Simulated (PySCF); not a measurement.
Members of one series of related molecules.

All values: PBE0/pcSseg-1 (PySCF) at GFN2-xTB geometries, gas phase, one conformer each.

Question: Rank by the lowest IAO charge on any atom, lowest value first.
A. `C=CC[P@@](=C)(C)C(=C)C`
B. `C=CCP(C)C(=C)C`
C. `C=CC[P@@](C)(=N)C(=C)C`
D. `C[P@](CC=C)(C(=C)C)=S`

Answer: C (-1.008 e), A (-0.929 e), D (-0.651 e), B (-0.612 e).

Question: Rank by dipole moment, lowest first.
A. `[CH2:1]=[CH:2][CH2:3][P@@:4]([CH3:5])(=[NH:6])[C:7](=[CH2:8])[CH3:9]` with C1–C2–C3–P4 103°, C2–C3–P4–C5 51°, C3–P4–C7–C8 -93°
B. `[CH2:1]=[CH:2][CH2:3][P:4]([CH3:5])[C:6](=[CH2:7])[CH3:8]` with C1–C2–C3–P4 98°, C2–C3–P4–C5 65°, C3–P4–C6–C7 -120°
C. `[CH2:1]=[CH:2][CH2:3][P@:4]([CH3:5])(=[S:6])[C:7](=[CH2:8])[CH3:9]` with C1–C2–C3–P4 -115°, C2–C3–P4–C5 66°, C3–P4–C7–C8 112°
D. `[CH2:1]=[CH:2][CH2:3][P@@:4](=[CH2:5])([CH3:6])[C:7](=[CH2:8])[CH3:9]` with C1–C2–C3–P4 103°, C2–C3–P4–C5 161°, C3–P4–C7–C8 89°
E. `[CH2:1]=[CH:2][CH2:3][P@:4]([CH3:5])(=[O:6])[C:7](=[CH2:8])[CH3:9]` with C1–C2–C3–P4 92°, C2–C3–P4–C5 62°, C3–P4–C7–C8 128°

Answer: B (1.07 D), D (3.22 D), A (3.40 D), E (3.94 D), C (4.69 D).

Question: Rank by LUMO energy, lowest first.
A. `C=CC[P@@](=C)(C)C(=C)C`
B. `C=CCP(C)C(=C)C`
C. `C=CC[P@](C)(=S)C(=C)C`

Answer: C (-0.57 eV), A (-0.37 eV), B (-0.13 eV).

All values together:

| SMILES | change | formula | μ (D) | HOMO (eV) | LUMO (eV) | lowest IAO charge (e) | highest IAO charge (e) | lowest Hirshfeld charge (e) | highest Hirshfeld charge (e) |
| --- | --- | --- | --- | --- | --- | --- | --- | --- | --- |
| C=CCP(C)C(=C)C | parent | C7H13P | 1.07 | -6.41 | -0.13 | -0.612 (C) | +0.508 (P) | -0.165 (C) | +0.154 (P) |
| C=CC[P@](C)(=O)C(=C)C | phosphine turned into its oxide | C7H13OP | 3.94 | -7.13 | -0.38 | -0.928 (O) | +1.522 (P) | -0.397 (O) | +0.430 (P) |
| C=CC[P@@](C)(=N)C(=C)C | phosphine turned into its imine (P=NH) | C7H14NP | 3.40 | -6.20 | -0.33 | -1.008 (N) | +1.351 (P) | -0.418 (N) | +0.402 (P) |
| C=CC[P@](C)(=S)C(=C)C | phosphine turned into its sulfide | C7H13PS | 4.69 | -6.36 | -0.57 | -0.651 (C) | +1.083 (P) | -0.315 (S) | +0.352 (P) |
| C=CC[P@@](=C)(C)C(=C)C | phosphine turned into its methylene ylide | C8H15P | 3.22 | -5.15 | -0.37 | -0.929 (C) | +1.171 (P) | -0.326 (C) | +0.374 (P) |

Conformers: `[CH2:1]=[CH:2][CH2:3][P:4]([CH3:5])[C:6](=[CH2:7])[CH3:8]` with C1–C2–C3–P4 98°, C2–C3–P4–C5 65°, C3–P4–C6–C7 -120°; `[CH2:1]=[CH:2][CH2:3][P@:4]([CH3:5])(=[O:6])[C:7](=[CH2:8])[CH3:9]` with C1–C2–C3–P4 92°, C2–C3–P4–C5 62°, C3–P4–C7–C8 128°; `[CH2:1]=[CH:2][CH2:3][P@@:4]([CH3:5])(=[NH:6])[C:7](=[CH2:8])[CH3:9]` with C1–C2–C3–P4 103°, C2–C3–P4–C5 51°, C3–P4–C7–C8 -93°; `[CH2:1]=[CH:2][CH2:3][P@:4]([CH3:5])(=[S:6])[C:7](=[CH2:8])[CH3:9]` with C1–C2–C3–P4 -115°, C2–C3–P4–C5 66°, C3–P4–C7–C8 112°; `[CH2:1]=[CH:2][CH2:3][P@@:4](=[CH2:5])([CH3:6])[C:7](=[CH2:8])[CH3:9]` with C1–C2–C3–P4 103°, C2–C3–P4–C5 161°, C3–P4–C7–C8 89°.

Q: Give the shifts from the parent, `C=CCP(C)C(=C)C`.

A: 
```tsv
SMILES	change in μ (D)	change in HOMO (eV)	change in LUMO (eV)
C=CC[P@](C)(=O)C(=C)C	+2.87	-0.72	-0.25
C=CC[P@@](C)(=N)C(=C)C	+2.33	+0.21	-0.20
C=CC[P@](C)(=S)C(=C)C	+3.62	+0.05	-0.44
C=CC[P@@](=C)(C)C(=C)C	+2.15	+1.26	-0.24
```

Run times: 5 timed runs behind this (PBE0/pcSseg-1 NMR shielding; inputs of 21 to 24 atoms) needed 29 s to 2.6 min of wall time each (median 49 s), on one thread of Arm Neoverse V1 or Arm Neoverse V2 (where recorded). Some hosts were shared with other jobs.
